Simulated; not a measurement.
Geometry optimisation, RKS B3LYP/def2-SVP.

The input (input.yaml):

```yaml
crystal:
  periodic: [false, false, false]
  atoms:
    - { symbol: B, position_ang: [0.073558, 0.486345, 0.043855] }
    - { symbol: Cl, position_ang: [-0.038785, 0.69306, 1.856798] }
    - { symbol: Cl, position_ang: [1.619108, 0.692846, -0.741574] }
    - { symbol: Cl, position_ang: [-1.414779, 0.390614, -0.879504] }
    - { symbol: O, position_ang: [0.258838, -2.064586, 0.533281] }
    - { symbol: C, position_ang: [-0.617906, -3.02769, -0.025651] }
    - { symbol: H, position_ang: [-0.100744, -3.992779, -0.166689] }
    - { symbol: H, position_ang: [-1.508811, -3.205708, 0.599076] }
    - { symbol: H, position_ang: [-0.964318, -2.673864, -1.012109] }
    - { symbol: H, position_ang: [-0.00866, -1.848438, 1.453618] }
basis:
  gaussian: { orbitals: def2-SVP }
hamiltonian:
  xc: b3lyp
relax:
  f_tol: 0.03
  max_steps: 50
output:
  orbitals: {}
```

Launched with:

```bash
$ dft run input.yaml --threads 4 --pin off --max-ram 5120MiB --backend cpu --events-out ev --progress --plain --runs-dir out
```

Q: Where does it end, and by what steps?

A: The forces met the threshold. After 15 steps the energy has fallen by 0.404 eV; H8 moved furthest, 0.99 Å. Joined: B1–O5 (2.60 → 1.63 Å).

```csv
step,energy less start (eV),largest force component (eV/Å),accepted
0,0.0000,0.961,yes
1,-0.0338,0.673,yes
2,-0.0675,0.613,yes
3,-0.1144,0.931,yes
4,-0.1916,1.084,yes
5,-0.2713,0.367,yes
6,-0.3069,0.280,yes
7,-0.3228,0.210,yes
8,-0.3361,0.235,yes
9,-0.3483,0.486,yes
10,-0.3668,0.356,yes
11,-0.3917,0.103,yes
12,-0.3595,0.632,no
13,-0.4005,0.054,yes
14,-0.4026,0.139,yes
15,-0.4039,0.029,yes
```

```xyz
10
Properties=species:S:1:pos:R:3
B -0.069 -0.134 0.237
Cl 0.449 0.693 1.787
Cl 1.072 0.034 -1.166
Cl -1.830 0.148 -0.190
O 0.041 -1.702 0.677
C -0.456 -2.771 -0.166
H -0.136 -3.722 0.277
H -1.548 -2.703 -0.257
H 0.019 -2.624 -1.142
H -0.245 -1.770 1.605
```

Whether the end is a true minimum wasn't checked by a vibrational analysis.

Run time: 58 s on 4 threads of Intel(R) Xeon(R) Platinum 8259CL CPU @ 2.50GHz (Skylake/Cascade Lake), with other jobs on the host, peak memory 0.32 GiB.
